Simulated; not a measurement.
Q: These are the eigenvalues of the occupied orbitals of an atom or ion with whole-number occupations (eV). All-electron calculation, Dirac Kohn-Sham, PBE, spin-unpolarised, spherical densities, finite nucleus; Fermi nuclear charge, rms radius of each element as measured or else 0.836 A^(1/3) + 0.57 fm. Program: a radial shooting solver on a logarithmic mesh with Libxc functionals.

1s1/2: -135459.9
2s1/2: -26213.69
2p1/2: -25379.93
2p3/2: -20114.77
3s1/2: -7014.417
3p1/2: -6625.765
3p3/2: -5392.277
3d3/2: -4777.218
3d5/2: -4536.628
4s1/2: -2108.548
4p1/2: -1928.370
4p3/2: -1595.372
4d3/2: -1309.526
4d5/2: -1249.623
4f5/2: -873.8332
4f7/2: -857.3205
5s1/2: -740.1005
5p1/2: -665.3845
5p3/2: -576.1991
5d3/2: -463.6255
5d5/2: -449.1942
6s1/2: -343.4212
6p1/2: -313.4842

Which element is it, and in what charge state? The configuration may be excited. Open shells, if any, fill j = l - 1/2 first.

A: Z = 98, californium, charge +17: Cf17+ in [Hg] 6p1. The list shows which subshells hold electrons but not how many an open one holds; the 1s level, -4978.1 hartree, gives Z - s = 99.8 by -(Z - s)^2/2, which with screening and relativity narrows Z to a few neighbours, and the depths of the outer levels then fix element, charge and occupations together.

The run behind this took 0.17 s of wall time on one thread (processor not recorded).
